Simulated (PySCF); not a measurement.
## Working out the ionisation energy of Pa

Pa [Rn] 5f2 6d1 7s2 (high-spin determinant) → Pa⁺ [Rn] 5f2 7s2 (high-spin determinant). Computed with PySCF 2.14 in cc-pVDZ-X2C, with the spin-free X2C one-electron Hamiltonian (Gaussian nucleus). Frozen: [Kr] 4d10 4f14. Energies in hartree (1 hartree = 27.21139 eV):

```tsv
part	Pa (lower)	Pa⁺ (upper)
UHF	-27202.951256	-27202.763669
MP2 opposite-spin	-0.454924	-0.447263
MP2 same-spin	-0.266916	-0.258355
```

What does Hartree-Fock give?

(-27202.763669) − (-27202.951256) = 0.187587 hartree = 5.105 eV.

What do MP2 and SCS-MP2 (6/5 opposite-spin, 1/3 same-spin) give?

The opposite-spin parts differ by 0.208 eV and the same-spin parts by 0.233 eV. MP2: 5.105 + (0.208) + (0.233) = 5.546 eV. SCS-MP2: 5.105 + 1.2 × (0.208) + (0.233)/3 = 5.432 eV.

A first-order spin-orbit estimate adds 0.192 eV to MP2 (valence and next inner shell), giving 5.738 eV against 5.89 ± 0.12 eV (semi-empirical (NIST evaluation); NIST Atomic Spectra Database, ionization energies).

One determinant can mix LS terms or lose the atom's symmetry, so its energy needn't be that of a pure term.

A double-zeta basis recovers only part of the correlation energy.

What remains against the reference includes basis incompleteness, the frozen core and correlation beyond second order.
